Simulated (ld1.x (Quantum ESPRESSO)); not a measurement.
# Pseudopotential generation for hafnium: RRKJ, PBE, fully relativistic.

* Element: Hf (Z = 72)
* Generator: ld1.x (Quantum ESPRESSO) 7.5
* Type: norm-conserving RRKJ (Kleinman–Bylander form)
* Functional: PBE
* Relativity: fully relativistic
* Frozen core: [Xe]
* Valence charge: 18
* Reference configuration: 4f14 5d2 6s1.5 6p0 (charge +0.5)
* Partial waves: 6s (bound): rc 2.40 bohr; 6p (bound, empty): rc 3.45 bohr; 5d (bound): rc 2.05 bohr; 4f (bound): rc 0.95 bohr
* Local potential: all-electron potential smoothed inside 2.75 bohr (lloc = -1)
* Core correction: none
* rho0: 0.001

Open shells are filled in proportion to 2j + 1 (rel_dist='average').

**Question.** Does this generation succeed?

**Answer.** No. ld1.x (Quantum ESPRESSO) 7.5 stopped with "compute_chi: n is too large": the Bessel-function wave could not be built (negative determinant in compute_phi), and the routine for χ then failed on it.

Time and hardware: the calculation behind this lasted 0.65 s of wall time on one thread (processor not recorded).
